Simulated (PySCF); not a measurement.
## Two-component Hartree-Fock for Lr⁷⁴⁺ (lawrencium, charge +74)

Start: [Ar] 3d10 4s1; 4s1/2 filled at m_j = +1/2. Calculated with PySCF 2.14 in an uncontracted even-tempered set (15 s from 16 bohr⁻², ratio 2.8; 14 p from 21 bohr⁻², ratio 2.8; 8 d from 37 bohr⁻², ratio 2.8; 4 f from 79 bohr⁻², ratio 3): generalised Hartree-Fock with the X2C-1e Hamiltonian and a Gaussian nucleus; one run each with spin-orbit coupling (SO) switched off, then screened by Boettger's factors.

```json
{"spinor shell": "1s1/2", "electrons": "2", "ε, spin-free (eV)": "-159361.1", "ε, screened SO (eV)": "-159203.5", "weight of nominal j (screened SO)": "1.000", "rms radius, screened SO (bohr)": "0.0127"}
{"spinor shell": "2s1/2", "electrons": "2", "ε, spin-free (eV)": "-35510.4", "ε, screened SO (eV)": "-35462.7", "weight of nominal j (screened SO)": "1.000", "rms radius, screened SO (bohr)": "0.0515"}
{"spinor shell": "2p1/2", "electrons": "2", "ε, spin-free (eV)": "-29315.8", "ε, screened SO (eV)": "-34511.8", "weight of nominal j (screened SO)": "1.000", "rms radius, screened SO (bohr)": "0.0426"}
{"spinor shell": "3s1/2", "electrons": "2", "ε, spin-free (eV)": "-12889.3", "ε, screened SO (eV)": "-12876.1", "weight of nominal j (screened SO)": "1.000", "rms radius, screened SO (bohr)": "0.131"}
{"spinor shell": "3p1/2", "electrons": "2", "ε, spin-free (eV)": "-11170.8", "ε, screened SO (eV)": "-12460.1", "weight of nominal j (screened SO)": "1.000", "rms radius, screened SO (bohr)": "0.123"}
{"spinor shell": "3p3/2", "electrons": "4", "ε, spin-free (eV)": "-11170.8", "ε, screened SO (eV)": "-10744.3", "weight of nominal j (screened SO)": "1.000", "rms radius, screened SO (bohr)": "0.143"}
{"spinor shell": "3d3/2", "electrons": "4", "ε, spin-free (eV)": "-9947.8", "ε, screened SO (eV)": "-10144.0", "weight of nominal j (screened SO)": "1.000", "rms radius, screened SO (bohr)": "0.122"}
{"spinor shell": "3d5/2", "electrons": "6", "ε, spin-free (eV)": "-9947.8", "ε, screened SO (eV)": "-9815.4", "weight of nominal j (screened SO)": "1.000", "rms radius, screened SO (bohr)": "0.127"}
{"spinor shell": "4s1/2", "electrons": "1", "ε, spin-free (eV)": "-6353.4", "ε, screened SO (eV)": "-6350.4", "weight of nominal j (screened SO)": "1.000", "rms radius, screened SO (bohr)": "0.268"}
```

Where does 2p3/2 lie, and what is the 2p spin-orbit splitting (screened SO)?

At -27656.7 eV, 6855.1 eV above 2p1/2.

```csv
quantity,spin-free,screened SO
E (hartree),-32124.95752,-32307.27792
M_J,1/2,1/2
⟨J²⟩,0.750,0.750
⟨L²⟩,0.000,0.299
⟨S²⟩,0.750,1.049
```

Each row is a mean over spinors that exchange with the open shell spreads, by up to 10.907 eV (1s1/2).

Breit and QED terms are absent; they matter most for the inner s and p1/2 levels.

Densities and radii are taken from the X2C orbitals without a picture-change correction, which distorts them close to the nucleus.

Without spin-orbit coupling the j labels of p, d and f shells carry no meaning; the spin-free column gives the mean over the occupied spinors of each nl shell.
